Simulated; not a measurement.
Reactions of ClH$_{2}$InO, SMILES `[OH][InH][Cl]`.

Calculated with an electronic-structure code (gas phase, PBE0-D4/def2-TZVP geometries, no zero-point term in ΔE). CCSD(T)/CBS is the MP2 limit (def2-TZVPP, def2-QZVPP) plus CCSD(T) − MP2 in def2-TZVPP, frozen cores. This one scheme is used for every species, atoms too. No spin–orbit coupling; open shells (•) take unrestricted orbitals. Spin–orbit coupling would lower the free atoms: a little for Cl. Elements past krypton have def2 core potentials. For I, In outer-core shells are correlated without core-valence functions, so the limit isn't a true one: a few kJ/mol of doubt a bond, and 10 to 20 or more in all where bonds break to atoms. One conformer a species, not always the lowest.

Task: Order these by ΔE at CCSD(T)/CBS, lowest first. (An estimate is asked.)
A. `[OH][InH][Cl]` + HCl → `[Cl][InH][Cl]` + H₂O
B. `[OH][InH][Cl]` + `OC(O)(O)I` → `[Cl][InH][I]` + `OC(O)(O)O`
C. `[OH][InH][Cl]` + Cl• → `[O][InH][Cl]`• + HCl
D. `[OH][InH][Cl]` + `N=C=O` → `O=C=[N][InH][Cl]` + H₂O
E. `[OH][InH][Cl]` + `C[N](C)[In]([OH])[O][SiH3]` → `[OH][In]([Cl])[O][SiH3]` + `C[N](C)[InH][OH]`
F. `[OH][InH][Cl]` + `N[SiH3]` → `[OH][InH][NH][SiH3]` + HCl
G. `[OH][InH][Cl]` + `CCO[Si](C)(F)F` → `CC[O][InH][Cl]` + `C[Si](O)(F)F`

Result: B (-33.1 kcal/mol), A (-19.7 kcal/mol), D (-8.4 kcal/mol), G (+0.2 kcal/mol), E (+2.6 kcal/mol), C (+18.7 kcal/mol), F (+21.8 kcal/mol).

Largest T1 diagnostic: 0.018, for `N=C=O`.

Wall-clock times of runs on species here: PBE0-D4/def2-TZVP vibrational analysis (16 runs), 0.8 s to 4.5 min each. They ran on 2 to 4 threads of various AMD EPYC, Arm Neoverse and Intel Xeon processors (where recorded), plus one NVIDIA H100 GPU for one of the runs. Some shared hosts and GPUs; development build.
